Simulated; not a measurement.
Species: Rn1.5+. Configuration: [Hg] 6p(up 3, down 1.5) (fractional occupations, a model configuration). All-electron calculation, scalar-relativistic Kohn-Sham, LDA (Slater exchange, Perdew-Wang correlation), spin-polarised, spherical densities, finite nucleus; Fermi nuclear charge, rms radius 5.6915 fm. Program: a radial shooting solver on a logarithmic mesh with Libxc functionals.

Radial electron density D(r) = 4 pi r^2 rho(r):

```
   r/bohr * D(r) (the largest magnitude, 165, reaches the edge; | marks zero)
  0.00124 |      *
 0.001432 |       *
 0.001667 |         *
 0.001941 |           *
  0.00226 |              *
  0.00261 |                *
 0.003038 |                    *
 0.003537 |                       *
 0.004117 |                          *
 0.004755 |                              *
 0.005536 |                                 *
 0.006445 |                                    *
 0.007503 |                                      *
 0.008665 |                                       *
  0.01009 |                                       *
  0.01174 |                                       *
  0.01367 |                                     *
  0.01579 |                                    *
  0.01838 |                                   *
   0.0214 |                                   *
  0.02491 |                                      *
  0.02877 |                                          *
  0.03349 |                                               *
  0.03899 |                                                    *
  0.04539 |                                                      *
  0.05242 |                                                     *
  0.06102 |                                                 *
  0.07104 |                                            *
   0.0827 |                                          *
  0.09551 |                                            *
   0.1112 |                                                 *
   0.1294 |                                                   *
   0.1507 |                                                *
    0.174 |                                        *
   0.2026 |                                *
   0.2359 |                             *
   0.2746 |                                *
   0.3171 |                                   *
   0.3692 |                                 *
   0.4298 |                          *
   0.5003 |                  *
   0.5778 |            *
   0.6727 |          *
   0.7831 |         *
   0.9116 |        *
    1.053 |      *
    1.226 |    *
    1.427 |  *
    1.661 | *
    1.918 | *
    2.233 |*
      2.6 |*
    3.027 *
    3.496 *
    4.069 *
    4.737 *
    5.515 *
    6.369 *
    7.415 *
```

D(r) has 4 maxima, at r = 0.00977, 0.0465, 0.129, 0.325 bohr, and minima at 0.0191, 0.0827, 0.232 bohr, inside which lie 1.85, 10.95, 30.07 electrons.

Cost: the run behind this took 0.32 s (wall time) on one thread (processor not recorded).
